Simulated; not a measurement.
Fractional charge and spin in the 6p shell of francium: the spin-up occupation runs from 2 to 3 and the spin-down occupation from 2 to 3; the fullest corner is Fr, [Hg] 7s(up 0.5, down 0.5) 6p(up 3, down 3). Calculated with a radial shooting solver on a logarithmic mesh with Libxc functionals: scalar-relativistic Kohn-Sham, BLYP, spin-polarised, spherical densities, finite nucleus; Fermi nuclear charge, rms radius of each element as measured or else 0.836 A^(1/3) + 0.57 fm. Energy (eV) above the fullest corner. The planes named below are the two flat planes that join the four corners, with an edge along up + down = one added electron.

down \ up       2    2.25     2.5    2.75       3
2          41.001  33.875  27.324  21.338  15.906
2.25       33.875  27.364  21.416  16.020  11.164
2.5        27.324  21.416  16.058  11.238   6.943
2.75       21.338  16.020  11.238   6.979   3.228
3          15.906  11.164   6.943   3.228   0.000

Corners above the fullest one (they belong to Fr+ and the next ion): (up 3, down 2) 15.906 eV, (up 2, down 3) 15.906 eV, (up 2, down 2) 41.001 eV. With half an added electron in each spin the energy lies 0.152 eV from the planes, and with half an added electron in spin up alone -1.129 eV. The planes are only a guide here: the flat-plane condition holds for ground states with one frontier orbital, while this shell lies below other occupied shells, so the corners above the fullest one are inner-hole states and not the ground states of those ions.

Cost: 15 timed runs behind this took 0.39 to 0.42 s of wall time each (median 0.4 s), on one thread (processor not recorded).
